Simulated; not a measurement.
`C#[C][Hf]([F])([F])[F]`. The species carries charge 0 and has multiplicity 1. Hf takes the def2 core potential.

```
atom    x (Å)    y (Å)    z (Å)
  C1  -0.0899  -0.5742  -2.1431
  C2  -0.0413  -0.2606  -0.9717
 Hf3   0.0470   0.3012   1.1242
  F4  -0.6785  -1.1006   2.1718
  F5  -0.9586   1.8855   1.3832
  F6   1.8539   0.5988   1.6092
  H7  -0.1326  -0.8501  -3.1735
```

Problem. List the harmonic frequencies (cm⁻¹, unscaled) at PBE0-D4/def2-TZVP. (An estimate is asked.)

Solution. The calculation gave: 87, 87, 160, 166, 166, 223, 223, 440, 654, 654, 670, 754, 754, 2098, 3449.

Problem. Is this a minimum?

Solution. Yes, all 15 modes are real.

Problem. Give the ideal-gas thermochemistry at 298.15 K and 1 bar (rigid rotor, harmonic oscillator; point group C3v, symmetry number 3).

Solution. Zero-point energy 63.3 kJ/mol; H(298) − E = 87.1 kJ/mol; entropy 376.1 J/(mol·K), of which translation 178.2, rotation 109.1, vibration 88.8; G(298) − E = -25.0 kJ/mol. Modes under 100 cm⁻¹ are hindered rotations or soft bends, so the harmonic entropy is rough.

Wall times of runs on this molecule (7 atoms): PBE0-D4/def2-TZVP relaxation, 23 s; PBE0-D4/def2-TZVP vibrational analysis, 1.7 min. They ran on 4 threads of Arm Neoverse V1. The hosts were shared with other jobs. The program was a development build.
